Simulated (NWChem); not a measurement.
System: C₂H₇FOSi; SMILES OC[C@H](F)[SiH3]

Excerpt of the output:

```
             Northwest Computational Chemistry Package (NWChem) 7.3.0
             --------------------------------------------------------

 C1  symmetry detected

                             Geometry "geometry" -> ""
                             -------------------------

 Output coordinates in angstroms (scale by  1.889725989 to convert to a.u.)

  No.       Tag          Charge          X              Y              Z
 ---- ---------------- ---------- -------------- -------------- --------------
    1 O                    8.0000     0.68612363     1.84434963    -0.10849304
    2 C                    6.0000    -0.54541011     1.26384469     0.22345869
    3 C                    6.0000    -0.56000464    -0.12305157    -0.39284595
    4 F                    9.0000    -1.68630777    -0.78707607     0.06662162
    5 Si                  14.0000     1.00559765    -1.13541562     0.05264650
    6 H                    1.0000     0.77459750     2.68239090     0.35427606
    7 H                    1.0000    -0.67926828     1.14612452     1.31714915
    8 H                    1.0000    -1.40645607     1.85176898    -0.15259674
    9 H                    1.0000    -0.63656736    -0.03836527    -1.49257922
   10 H                    1.0000     1.28888281    -0.98340216     1.51167147
   11 H                    1.0000     0.71458973    -2.57088953    -0.24001504
   12 H                    1.0000     2.18612392    -0.70767990    -0.75028338

 Effective nuclear repulsion energy (a.u.)     242.5145240650

                                 NWChem DFT Module
                                 -----------------

 Summary of "ao basis" -> "ao basis" (spherical)
 ------------------------------------------------------------------------------
       Tag                 Description            Shells   Functions and Types
 ---------------- ------------------------------  ------  ---------------------
 O                           6-31g*                  6       14   3s2p1d
 C                           6-31g*                  6       14   3s2p1d
 F                           6-31g*                  6       14   3s2p1d
 Si                          6-31g*                  8       18   4s3p1d
 H                           6-31g*                  2        2   2s

            General Information
            -------------------
          SCF calculation type: DFT
          Wavefunction type:  closed shell.
          No. of atoms     :    12
          No. of electrons :    50
           Alpha electrons :    25
            Beta electrons :    25
          Charge           :     0
          Spin multiplicity:     1
          Use of symmetry is: off; symmetry adaption is: off
          Maximum number of iterations: 150
          AO basis - number of functions:    88
                     number of shells:    46
          Convergence on energy requested:  1.00D-06
          Convergence on density requested:  1.00D-05
          Convergence on gradient requested:  5.00D-04

              XC Information
              --------------
                         B3LYP Method XC Potential
                     Hartree-Fock (Exact) Exchange  0.200
                        Slater Exchange Functional  0.800 local
                    Becke 1988 Exchange Functional  0.720 non-local
              Lee-Yang-Parr Correlation Functional  0.810
                  VWN I RPA Correlation Functional  0.190 local

             Grid Information
             ----------------
          Grid used for XC integration:  xfine
          Radial quadrature: Mura-Knowles
          Angular quadrature: Lebedev.
          Tag              B.-S. Rad. Rad. Pts. Rad. Cut. Ang. Pts.
          ---              ---------- --------- --------- ---------
          O                   0.60      100          11.0      1454
          C                   0.70      100          11.0      1454
          F                   0.50      100          11.0      1454
          Si                  1.10      125          11.0      1454
          H                   0.35      100          12.0      1202
          Grid pruning is: on
          Number of quadrature shells:  1225
          Spatial weights used:  Erf1

      Superposition of Atomic Density Guess
      -------------------------------------

 Sum of atomic energies:        -541.75212785

      Non-variational initial energy
      ------------------------------

 Total energy =    -543.843520
 1-e energy   =   -1230.016734
 2-e energy   =     443.658690
 HOMO         =      -0.301304
 LUMO         =       0.073185

     ---------------------------------------------
      Total Density - Mulliken Population Analysis
     ---------------------------------------------

    Atom       Charge   Shell Charges
 -----------   ------   -------------------------------------------------------
    1 O    8     8.85   2.00  0.92  3.06  0.92  1.93  0.02
    2 C    6     6.03   2.00  0.69  1.80  0.58  0.90  0.06
    3 C    6     5.84   2.00  0.69  1.69  0.58  0.84  0.05
    4 F    9     9.50   2.00  0.94  3.41  1.01  2.12  0.01
    5 Si  14    13.67   2.00  2.00  5.97  1.00  1.73  0.31  0.54  0.11
    6 H    1     0.46   0.36  0.10
    7 H    1     0.83   0.48  0.34
    8 H    1     0.82   0.48  0.34
    9 H    1     0.82   0.48  0.34
   10 H    1     1.06   0.47  0.59
   11 H    1     1.06   0.47  0.59
   12 H    1     1.05   0.47  0.58

   convergence    iter        energy       DeltaE   RMS-Dens  Diis-err
 ---------------- ----- ----------------- --------- --------- ---------
 d= 0,ls=0.0,diis     1   -544.8524038592 -7.87D+02  1.30D-02  7.61D-01
 d= 0,ls=0.0,diis     2   -544.8438982782  8.51D-03  6.78D-03  1.02D+00
 d= 0,ls=0.0,diis     3   -544.9361354722 -9.22D-02  1.26D-03  4.30D-02
 d= 0,ls=0.0,diis     4   -544.9397611561 -3.63D-03  3.48D-04  1.55D-03
 d= 0,ls=0.0,diis     5   -544.9398824229 -1.21D-04  1.20D-04  2.79D-04
  Resetting Diis
 d= 0,ls=0.0,diis     6   -544.9399085993 -2.62D-05  2.72D-05  7.56D-06
 d= 0,ls=0.0,diis     7   -544.9399091890 -5.90D-07  2.14D-05  1.66D-06
 d= 0,ls=0.0,diis     8   -544.9399090399  1.49D-07  1.23D-05  3.16D-06
 d= 0,ls=0.0,diis     9   -544.9399093701 -3.30D-07  1.19D-06  2.97D-08

         Total DFT energy =     -544.939909370073
      One electron energy =    -1233.928912661892
           Coulomb energy =      500.002586880542
    Exchange-Corr. energy =      -53.528107653701
 Nuclear repulsion energy =      242.514524064979

 Numeric. integr. density =       49.999999930268

                       DFT Final Molecular Orbital Analysis
                       ------------------------------------

 Vector   23  Occ=2.000000D+00  E=-3.237615D-01
              MO Center= -3.1D-01, -1.5D-02, -2.9D-02, r^2= 3.6D+00
   Bfn.  Coefficient  Atom+Function         Bfn.  Coefficient  Atom+Function
  ----- ------------  ---------------      ----- ------------  ---------------
    47      0.303500   4 F  pz               33     -0.238068   3 C  pz
    51      0.222944   4 F  pz               18      0.194322   2 C  py
    82      0.187245   9 H  s                46      0.180901   4 F  py
    81      0.167634   9 H  s                 6      0.163480   1 O  s
    32     -0.161353   3 C  py               19      0.158973   2 C  pz

 Vector   24  Occ=2.000000D+00  E=-2.955505D-01
              MO Center= -4.4D-02,  4.8D-01, -8.2D-02, r^2= 3.4D+00
   Bfn.  Coefficient  Atom+Function         Bfn.  Coefficient  Atom+Function
  ----- ------------  ---------------      ----- ------------  ---------------
     5      0.357656   1 O  pz                9      0.278129   1 O  pz
    45      0.206560   4 F  px               31     -0.192486   3 C  px
    63      0.188413   5 Si px               46     -0.184618   4 F  py
    32      0.179676   3 C  py                4     -0.171946   1 O  py
    49      0.154750   4 F  px                3      0.149623   1 O  px

 Vector   25  Occ=2.000000D+00  E=-2.790438D-01
              MO Center= -6.6D-02,  7.8D-01, -3.3D-02, r^2= 3.4D+00
   Bfn.  Coefficient  Atom+Function         Bfn.  Coefficient  Atom+Function
  ----- ------------  ---------------      ----- ------------  ---------------
     5      0.298294   1 O  pz               80      0.242190   8 H  s
     9      0.231782   1 O  pz               63     -0.221438   5 Si px
     4     -0.195635   1 O  py               78     -0.190006   7 H  s
     3      0.181736   1 O  px               79      0.174659   8 H  s
    31      0.167740   3 C  px               32     -0.162617   3 C  py

 Vector   26  Occ=0.000000D+00  E= 3.854930D-02
              MO Center=  3.6D-01,  3.8D-01,  1.6D-01, r^2= 6.2D+00
   Bfn.  Coefficient  Atom+Function         Bfn.  Coefficient  Atom+Function
  ----- ------------  ---------------      ----- ------------  ---------------
    67      0.707502   5 Si px               76      0.707428   6 H  s
     6     -0.641272   1 O  s                88     -0.465598  12 H  s
    34      0.445247   3 C  s                86      0.437319  11 H  s
    35      0.316096   3 C  px               48      0.276432   4 F  s
    20     -0.260757   2 C  s                22      0.233409   2 C  py

 Vector   27  Occ=0.000000D+00  E= 4.336154D-02
              MO Center=  1.1D+00, -7.4D-01,  1.2D-01, r^2= 5.7D+00
   Bfn.  Coefficient  Atom+Function         Bfn.  Coefficient  Atom+Function
  ----- ------------  ---------------      ----- ------------  ---------------
    34      0.895341   3 C  s                67      0.869518   5 Si px
    68     -0.732878   5 Si py               20      0.417272   2 C  s
    76     -0.414168   6 H  s                 6      0.388886   1 O  s
    86     -0.359765  11 H  s                69      0.353072   5 Si pz
    36     -0.309143   3 C  py               84     -0.278267  10 H  s

 Vector   28  Occ=0.000000D+00  E= 6.860830D-02
              MO Center=  6.2D-01, -9.8D-01, -1.2D-01, r^2= 4.8D+00
   Bfn.  Coefficient  Atom+Function         Bfn.  Coefficient  Atom+Function
  ----- ------------  ---------------      ----- ------------  ---------------
    69      1.237586   5 Si pz               84     -0.984517  10 H  s
    88      0.771123  12 H  s                20     -0.589865   2 C  s
    65      0.300905   5 Si pz               67     -0.282985   5 Si px
    34      0.261009   3 C  s                80      0.259414   8 H  s
    78      0.245844   7 H  s                76      0.209439   6 H  s

     ---------------------------------------------
      Total Density - Mulliken Population Analysis
     ---------------------------------------------

    Atom       Charge   Shell Charges
 -----------   ------   -------------------------------------------------------
    1 O    8     8.61   2.00  0.90  2.94  0.97  1.78  0.03
    2 C    6     6.07   2.00  0.68  2.05  0.51  0.76  0.07
    3 C    6     5.94   2.00  0.69  1.99  0.52  0.68  0.06
    4 F    9     9.34   2.00  0.93  3.31  1.05  2.04  0.02
    5 Si  14    13.66   2.00  2.00  5.96  1.02  1.92  0.25  0.37  0.15
    6 H    1     0.59   0.48  0.11
    7 H    1     0.87   0.53  0.33
    8 H    1     0.87   0.53  0.33
    9 H    1     0.86   0.53  0.32
   10 H    1     1.07   0.51  0.56
   11 H    1     1.07   0.51  0.56
   12 H    1     1.06   0.51  0.55

     -------------------------------------------
      Total Density - Lowdin Population Analysis
     -------------------------------------------

    Atom       Charge   Shell Charges
 -----------   ------   -------------------------------------------------------
    1 O    8     8.39   1.99  0.86  2.80  0.69  2.00  0.05
    2 C    6     6.12   1.99  0.54  1.85  0.41  1.19  0.15
    3 C    6     6.12   1.99  0.55  1.81  0.43  1.20  0.15
    4 F    9     9.17   1.99  0.93  3.19  0.83  2.19  0.03
    5 Si  14    13.76   2.00  1.98  5.89  0.71  1.73  0.39  0.88  0.19
    6 H    1     0.68   0.45  0.23
    7 H    1     0.89   0.51  0.38
    8 H    1     0.89   0.51  0.38
    9 H    1     0.87   0.51  0.36
   10 H    1     1.04   0.50  0.54
   11 H    1     1.04   0.50  0.54
   12 H    1     1.03   0.50  0.54

     Multipole analysis of the density
     ---------------------------------

     L   x y z        total         alpha         beta         nuclear
     -   - - -        -----         -----         ----         -------
     0   0 0 0     -0.000000    -25.000000    -25.000000     50.000000

     1   1 0 0      0.042807      0.021403      0.021403     -0.000000
     1   0 1 0      0.855506      0.427753      0.427753     -0.000000
     1   0 0 1      0.152195      0.076097      0.076097      0.000000

     2   2 0 0    -30.724000   -118.169739   -118.169739    205.615477
     2   1 1 0     -1.117033      5.817254      5.817254    -12.751541
     2   1 0 1      0.865202     -0.289444     -0.289444      1.444090
     2   0 2 0    -25.059063   -156.315116   -156.315116    287.571169
     2   0 1 1      2.115694     -0.675924     -0.675924      3.467541
     2   0 0 2    -27.810336    -28.931564    -28.931564     30.052793

            General Information
            -------------------
          SCF calculation type: DFT
          Wavefunction type:  closed shell.
          No. of atoms     :    12
          No. of electrons :    50
           Alpha electrons :    25
            Beta electrons :    25
          Charge           :     0
          Spin multiplicity:     1
          Use of symmetry is: off; symmetry adaption is: off
          Maximum number of iterations: 150
          AO basis - number of functions:    88
                     number of shells:    46
          Convergence on energy requested:  1.00D-06
          Convergence on density requested:  1.00D-05
          Convergence on gradient requested:  5.00D-04

              XC Information
              --------------
                         B3LYP Method XC Potential
                     Hartree-Fock (Exact) Exchange  0.200
                        Slater Exchange Functional  0.800 local
                    Becke 1988 Exchange Functional  0.720 non-local
              Lee-Yang-Parr Correlation Functional  0.810
                  VWN I RPA Correlation Functional  0.190 local

[...]

                         DFT ENERGY GRADIENTS

    atom               coordinates                        gradient
                 x          y          z           x          y          z
   1 O       1.296586   3.485315  -0.205022   -0.008930  -0.000062   0.005744
   2 C      -1.030676   2.388320   0.422276    0.014865   0.000769  -0.007649
   3 C      -1.058255  -0.232534  -0.742371   -0.010712  -0.001231   0.011328
   4 F      -3.186660  -1.487358   0.125897    0.010218   0.005272  -0.004163
   5 Si      1.900304  -2.145624   0.099487   -0.002218   0.001718  -0.001050
   6 H       1.463777   5.068984   0.669485   -0.000823  -0.005835  -0.003106
   7 H      -1.283631   2.165861   2.489051   -0.000963  -0.001176   0.003439
   8 H      -2.657817   3.499336  -0.288366   -0.003083   0.000993  -0.001181
   9 H      -1.202938  -0.072500  -2.820566    0.000587  -0.000044  -0.003667
  10 H       2.435635  -1.858361   2.856645    0.000258   0.000480   0.002164
  11 H       1.350379  -4.858277  -0.453563   -0.000627  -0.001871  -0.000580
  12 H       4.131175  -1.337321  -1.417830    0.001428   0.000988  -0.001279
```

Level: B3LYP/6-31G* (spherical d). All runs use the structure optimised with PBE0/def2-SVP. No frequency run checked for a minimum.

**Question.** Write an input that gives this output.

**Answer.** Several could match; the one computed here: the input that was run:
```
start job
memory heap 200 mb stack 900 mb global 1100 mb
geometry units angstroms noautoz
  O     -0.110079     1.974778    -0.210112
  C     -1.022294     0.968489     0.134996
  C     -0.478365    -0.332068    -0.427337
  F     -1.263848    -1.369632     0.049187
  Si     1.348658    -0.633199     0.068407
  H     -0.367477     2.794879     0.220558
  H     -1.123197     0.843461     1.231409
  H     -2.036458     1.158450    -0.269799
  H     -0.557889    -0.320226    -1.530053
  H      1.517604    -0.334578     1.522503
  H      1.650342    -2.076371    -0.170681
  H      2.284189     0.197264    -0.741784
end
basis spherical
  O library 6-31g*
  C library 6-31g*
  F library 6-31g*
  Si library 6-31g*
  H library 6-31g*
end
dft
  xc b3lyp
  grid xfine
  iterations 150
  mulliken
end
task dft gradient
```
